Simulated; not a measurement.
Series NiX2(NCMe)2: PBE-D4/def2-TZVP single points on relaxed structures, gas phase. Core potentials for I, no spin–orbit coupling. HOMO and LUMO are taken over both spins. A negative affinity means that the extra electron isn't bound at that geometry and level; within about 0.2 eV of zero the sign isn't settled. Binding counts from free atoms in the multiplicity of their measured ground term, without zero-point energy. Singlets are spin-restricted. Sets without diffuse functions give affinities that are too small. The spins of the ions were chosen, not always searched. Names give formal oxidation states. A dash marks a value that wasn't run or was left out as unsound. The structures are stationary points that may keep the symmetry of their start. Remarks come from the PBE and PBE0 runs and from stability tests at other levels; not every state was tested. A HOMO above zero means that the electron is unbound at that level and held by the basis, or that self-interaction error raises the level; the energy of removing that electron tells which. HOMO above LUMO (over both spins in singlets and doublets, within one spin in higher multiplets; at PBE or PBE0), or a gap under 0.15 eV within one spin, warns that the state may not be the lowest or that an electron is smeared out.

| species | atoms | state | geometry | HOMO (eV) | LUMO (eV) | gap (eV) | vertical IE (eV) | vertical EA (eV) | binding per atom (eV) | lowest of the spins relaxed | point group (within 0.1 Å) | remarks |
| --- | --- | --- | --- | --- | --- | --- | --- | --- | --- | --- | --- | --- |
| trans-NiCl2(NCMe)2 (C4H6Cl2N2Ni) | 15 | singlet | B3LYP-D4/def2-SVP | -4.66 | -3.43 | 1.23 | 7.55 | – | 4.34 | singlet, of singlet/triplet | – | restricted SCF unstable |
| cis-NiMe2(NCMe)2 (C6H12N2Ni) | 21 | singlet | r2SCAN-D4/def2-SVP | -3.69 | -0.94 | 2.74 | 6.63 | -1.14 | 4.27 | singlet, of singlet/triplet | – | restricted SCF unstable in HF, HOMO above zero (-1 doublet), gap within one spin near zero at PBE or PBE0 (-1 doublet) |

(1) Estimate the rows for NiI2(NCMe)2 (C4H6I2N2Ni) (triplet; oxidised ion quartet, reduced ion doublet, r2SCAN-D4/def2-SVP geometry).

(1) 
```csv
species,atoms,state,geometry,HOMO (eV),LUMO (eV),gap (eV),vertical IE (eV),vertical EA (eV),binding per atom (eV),lowest of the spins relaxed,point group (within 0.1 Å),remarks
NiI2(NCMe)2 (C4H6I2N2Ni),15,"triplet; oxidised ion quartet, reduced ion doublet",r2SCAN-D4/def2-SVP,-4.74,-4.19,0.55,7.06,1.69,–,"singlet (-0.50 eV), of singlet/triplet",–,"singlet lower at PBE, HOMO above zero (-1 doublet), gap within one spin near zero at PBE or PBE0 (-1 doublet), restricted singlet, untested (singlet)"
```

The gap (eV) runs from 0.55 (NiI2(NCMe)2) to 2.74 (cis-NiMe2(NCMe)2). The vertical IE (eV) runs from 6.63 (cis-NiMe2(NCMe)2) to 7.55 (trans-NiCl2(NCMe)2).

Time and hardware: 17 of the runs behind this (inputs of 15 to 21 atoms) took 3.3 to 59 s of wall time each (median 10 s), on 2 to 4 threads of AMD EPYC 7R13 or Intel Xeon 6975P-C, plus one NVIDIA H100 GPU for 6 of the runs. Among them: PBE-D4/def2-TZVP single point (11 runs, 15 to 21 atoms), 3.3 to 20 s each on 2 to 4 threads, plus one NVIDIA H100 GPU for 4 of the runs; B3LYP-D4/def2-SVP relaxation (15 atoms), 16 s on 4 threads; r2SCAN-D4/def2-SVP relaxation (2 runs, 15 to 21 atoms), 35 to 59 s each on 2 to 4 threads, plus one NVIDIA H100 GPU for one of the runs. Launch command of the longest: `dft run in.yaml --threads 2 --pin off --events-out ev --progress --plain --max-ram 32768MiB --backend cuda --devices 0, --max-vram 18GiB`. The times give a sense of scale, and aren't a controlled comparison. The hosts and some GPUs were shared with other jobs. The program was a development build.
